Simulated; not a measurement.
The program was given this input:
Input:
```yaml
crystal:
  periodic: [false, false, false]
  atoms:
    - {symbol: Si, position_ang: [-1.14690000, 0.11660000, -0.01720000]}
    - {symbol: Si, position_ang: [1.14690000, -0.11660000, 0.01720000]}
    - {symbol: H, position_ang: [-1.78900000, -0.78290000, -0.98080000]}
    - {symbol: H, position_ang: [-1.56870000, 1.47340000, -0.37910000]}
    - {symbol: H, position_ang: [-1.76070000, -0.17030000, 1.28310000]}
    - {symbol: H, position_ang: [1.56870000, -1.47340000, 0.37910000]}
    - {symbol: H, position_ang: [1.78900000, 0.78290000, 0.98080000]}
    - {symbol: H, position_ang: [1.76070000, 0.17030000, -1.28310000]}
basis:
  gaussian:
    orbitals: cc-pV_T+d_Z.json
hamiltonian:
  xc: b3lyp
magnetization: {spin_polarized: true, initial_magnetization: 2}
```
The basis file holds cc-pV(T+d)Z in the JSON format of the Basis Set Exchange. The run is for disilane's triplet, an excited state (the ground state is a singlet), with the atoms held fixed.

Q: Estimate the number of basis functions that B3LYP/cc-pV(T+d)Z returns for this input.

A: 162

Q: Estimate the total energy that B3LYP/cc-pV(T+d)Z returns for this input.

A: -582.4103 Eh

Q: Roughly what does it cost on one core?

A: around 29 core-seconds (rough).
